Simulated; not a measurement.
Input for the program:
Input:
```yaml
crystal:
  periodic: [false, false, false]
  atoms:
    - {symbol: P, position_ang: [-1.22513273, -0.18858373, 0.40247436]}
    - {symbol: P, position_ang: [1.15923065, 0.20673919, -0.32030056]}
    - {symbol: H, position_ang: [-1.60413451, 1.03387345, -0.14579888]}
    - {symbol: H, position_ang: [-1.45834842, -0.84719140, -0.80534801]}
    - {symbol: H, position_ang: [1.54695439, -0.87997430, 0.45161677]}
    - {symbol: H, position_ang: [2.50405968, 0.42096026, -0.73307690]}
basis:
  gaussian:
    orbitals: 6-31G__.json
magnetization: {spin_polarized: true, initial_magnetization: 2}
correlation: {method: ccsd_t}
```
The molecule is diphosphane, P2H4, in a triplet state, which is an excited state: its ground state is a singlet. The basis file holds 6-31G** in the JSON format of the Basis Set Exchange, with Cartesian d functions. The 10 core orbitals are not correlated.

Question: Predict the SCF-reference <S^2> from the program with CCSD(T)/6-31G**.

Answer: 2.044

Question: Give the MP2 correlation energy at the level CCSD(T)/6-31G**.

Answer: -0.2105 Eh

Question: Estimate the number of basis functions that CCSD(T)/6-31G** returns for this input.

Answer: 58

Question: Predict the T1 diagnostic from CCSD(T)/6-31G**.

Answer: 0.014
